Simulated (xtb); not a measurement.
xtb input (GFN2-xTB):

```bash
xtb mol.xyz --gfn 2 --sp --chrg -1 --uhf 1
```
mol.xyz:
```
4

Ga    -0.07291982     0.12343991     0.28867848
F     -1.37584435    -1.01626928    -0.32617332
F      0.13343100     1.42660418    -0.98951333
F      1.49358161    -0.83551680     0.32134966
```

Output:

```
-----------------------------------------------------------
     |                   =====================                   |
     |                           x T B                           |
     |                   =====================                   |
     |                         S. Grimme                         |
     |          Mulliken Center for Theoretical Chemistry        |
     |                    University of Bonn                     |
      -----------------------------------------------------------

   xtb is free software: you can redistribute it and/or modify it under
   the terms of the GNU Lesser General Public License as published by
   the Free Software Foundation, either version 3 of the License, or
   (at your option) any later version.

   xtb is distributed in the hope that it will be useful,
   but WITHOUT ANY WARRANTY; without even the implied warranty of
   MERCHANTABILITY or FITNESS FOR A PARTICULAR PURPOSE.  See the
   GNU Lesser General Public License for more details.

   Cite this work as:
   * C. Bannwarth, E. Caldeweyher, S. Ehlert, A. Hansen, P. Pracht,
     J. Seibert, S. Spicher, S. Grimme, WIREs Comput. Mol. Sci., 2020, 11,
     e01493. DOI: 10.1002/wcms.1493

   for GFN2-xTB:
   * C. Bannwarth, S. Ehlert and S. Grimme., J. Chem. Theory Comput., 2019,
     15, 1652-1671. DOI: 10.1021/acs.jctc.8b01176
   for GFN1-xTB:
   * S. Grimme, C. Bannwarth, P. Shushkov, J. Chem. Theory Comput., 2017,
     13, 1989-2009. DOI: 10.1021/acs.jctc.7b00118
   for GFN0-xTB:
   * P. Pracht, E. Caldeweyher, S. Ehlert, S. Grimme, ChemRxiv, 2019, preprint.
     DOI: 10.26434/chemrxiv.8326202.v1
   for GFN-FF:
   * S. Spicher and S. Grimme, Angew. Chem. Int. Ed., 2020, 59, 15665-15673.
     DOI: 10.1002/anie.202004239

   for ALPB and GBSA implicit solvation:
   * S. Ehlert, M. Stahn, S. Spicher, S. Grimme, J. Chem. Theory Comput.,
     2021, 17, 4250-4261. DOI: 10.1021/acs.jctc.1c00471

   for ddCOSMO and CPCM-X implicit solvation:
   * M. Stahn, S. Ehlert, S. Grimme, J. Phys. Chem. A,
     2023, XX, XXXX-XXXX. DOI: 10.1021/acs.jpca.3c04382

   for DFT-D4:
   * E. Caldeweyher, C. Bannwarth and S. Grimme, J. Chem. Phys., 2017,
     147, 034112. DOI: 10.1063/1.4993215
   * E. Caldeweyher, S. Ehlert, A. Hansen, H. Neugebauer, S. Spicher,
     C. Bannwarth and S. Grimme, J. Chem. Phys., 2019, 150, 154122.
     DOI: 10.1063/1.5090222
   * E. Caldeweyher, J.-M. Mewes, S. Ehlert and S. Grimme, Phys. Chem. Chem. Phys.
     2020, 22, 8499-8512. DOI: 10.1039/D0CP00502A

   for sTDA-xTB:
   * S. Grimme and C. Bannwarth, J. Chem. Phys., 2016, 145, 054103.
     DOI: 10.1063/1.4959605

   in the mass-spec context:
   * V. Asgeirsson, C. Bauer and S. Grimme, Chem. Sci., 2017, 8, 4879.
[...]
        18                          0.2765368               7.5249
       ...                                ...                  ...
        21                          1.0463989              28.4740
      -------------------------------------------------------------
                  HL-Gap            0.2979097 Eh            8.1065 eV
             Fermi-level           -0.1136383 Eh           -3.0923 eV

 SCC (total)                   0 d,  0 h,  0 min,  0.003 sec
 SCC setup                      ...        0 min,  0.000 sec (  3.448%)
 Dispersion                     ...        0 min,  0.000 sec (  2.188%)
 classical contributions        ...        0 min,  0.000 sec (  0.728%)
 integral evaluation            ...        0 min,  0.001 sec ( 14.768%)
 iterations                     ...        0 min,  0.002 sec ( 52.543%)
 molecular gradient             ...        0 min,  0.001 sec ( 21.389%)
 printout                       ...        0 min,  0.000 sec (  4.567%)

         :::::::::::::::::::::::::::::::::::::::::::::::::::::
         ::                     SUMMARY                     ::
         :::::::::::::::::::::::::::::::::::::::::::::::::::::
         :: total energy             -15.824060796474 Eh    ::
         :: gradient norm              0.026225025716 Eh/a0 ::
         :: HOMO-LUMO gap              8.106534372214 eV    ::
         ::.................................................::
         :: SCC energy               -15.828472275573 Eh    ::
         :: -> isotropic ES            0.170524032067 Eh    ::
         :: -> anisotropic ES         -0.002097474100 Eh    ::
         :: -> anisotropic XC         -0.001061017209 Eh    ::
         :: -> dispersion             -0.001460140298 Eh    ::
         :: repulsion energy           0.004411479098 Eh    ::
         :: add. restraining           0.000000000000 Eh    ::
         :: total charge              -1.000000000000 e     ::
         :::::::::::::::::::::::::::::::::::::::::::::::::::::

           -------------------------------------------------
          |                Property Printout                |
           -------------------------------------------------

    * Orbital Energies and Occupations

         #    Occupation            Energy/Eh            Energy/eV
      -------------------------------------------------------------
         1        2.0000           -0.5864387             -15.9578
         2        2.0000           -0.5864387             -15.9578
         3        2.0000           -0.5763044             -15.6820
         4        2.0000           -0.3310643              -9.0087
         5        2.0000           -0.2870971              -7.8123
         6        2.0000           -0.2870971              -7.8123
         7        2.0000           -0.2844992              -7.7416
         8        2.0000           -0.2806378              -7.6365
         9        2.0000           -0.2806378              -7.6365
        10        2.0000           -0.2705328              -7.3616
        11        2.0000           -0.2704853              -7.3603
        12        2.0000           -0.2704853              -7.3603
        13        1.0000           -0.1606592              -4.3718 (HOMO)
        14                          0.1372504               3.7348 (LUMO)
        15                          0.1372504               3.7348
Note: The following floating-point exceptions are signalling: IEEE_DENORMAL
normal termination of xtb
        16                          0.1941763               5.2838
        17                          0.2765368               7.5249
        18                          0.2765368               7.5249
        19                          0.3648003               9.9267
        20                          1.0463989              28.4740
        21                          1.0463989              28.4740
      -------------------------------------------------------------
                  HL-Gap            0.2979097 Eh            8.1065 eV
             Fermi-level           -0.1136383 Eh           -3.0923 eV

     #   Z          covCN         q      C6AA      α(0)
     1  31 Ga       2.064     0.037   217.859    33.103
     2   9 F        0.688    -0.346    12.872     4.236
     3   9 F        0.688    -0.346    12.872     4.236
     4   9 F        0.688    -0.346    12.872     4.236

 Mol. C6AA /au·bohr⁶  :        605.207958
 Mol. C8AA /au·bohr⁸  :      38381.382265
 Mol. α(0) /au        :         45.810323

Wiberg/Mayer (AO) data.
largest (>0.10) Wiberg bond orders for each atom

 ---------------------------------------------------------------------------
     #   Z sym  total        # sym  WBO       # sym  WBO       # sym  WBO
 ---------------------------------------------------------------------------
     1  31 Ga   3.136 --     3 F    1.045     2 F    1.045     4 F    1.045
     2   9 F    1.137 --     1 Ga   1.045
     3   9 F    1.137 --     1 Ga   1.045
     4   9 F    1.137 --     1 Ga   1.045
 ---------------------------------------------------------------------------

Topologies differ in total number of bonds
Writing topology from bond orders to xtbtopo.mol

molecular dipole:
                 x           y           z       tot (Debye)
 q only:       -0.169       0.287       0.670
   full:       -0.176       0.298       0.696       1.976
molecular quadrupole (traceless):
                xx          xy          yy          xz          yz          zz
 q only:       -2.061      -0.633      -1.364      -1.480       2.505       3.424
  q+dip:       -2.246      -0.690      -1.486      -1.613       2.731       3.732
   full:       -2.434      -0.748      -1.611      -1.748       2.960       4.045

           -------------------------------------------------
          | TOTAL ENERGY              -15.824060796474 Eh   |
          | GRADIENT NORM               0.026225025716 Eh/α |
          | HOMO-LUMO GAP               8.106534372214 eV   |
           -------------------------------------------------

------------------------------------------------------------------------
------------------------------------------------------------------------
 total:
 SCF:
```
